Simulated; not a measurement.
All-electron atom: Ac44+ in [Kr] 4d9. Method: scalar-relativistic Kohn-Sham, r2SCAN, spin-polarised, spherical densities, finite nucleus; open shells are filled with parallel spins first (spin-orbit coupling, left out, can overturn this in heavy ions); meta-GGA in the generalised Kohn-Sham scheme; Fermi nuclear charge, rms radius 5.6697 fm; computed with a radial shooting solver on a logarithmic mesh with Libxc functionals.

X-ray form factor f0, the Fourier transform of the density (f0(0) = 45):

sin(theta)/lambda (1/angstrom),f0 (electrons)
0.05,44.952
0.1,44.808
0.15,44.570
0.2,44.241
0.25,43.823
0.3,43.320
0.4,42.082
0.5,40.573
0.6,38.849
0.8,34.987
1,30.959
1.25,26.266
1.5,22.363
2,17.170

Cost: the calculation behind this took 0.15 s of wall time on one thread (processor not recorded).
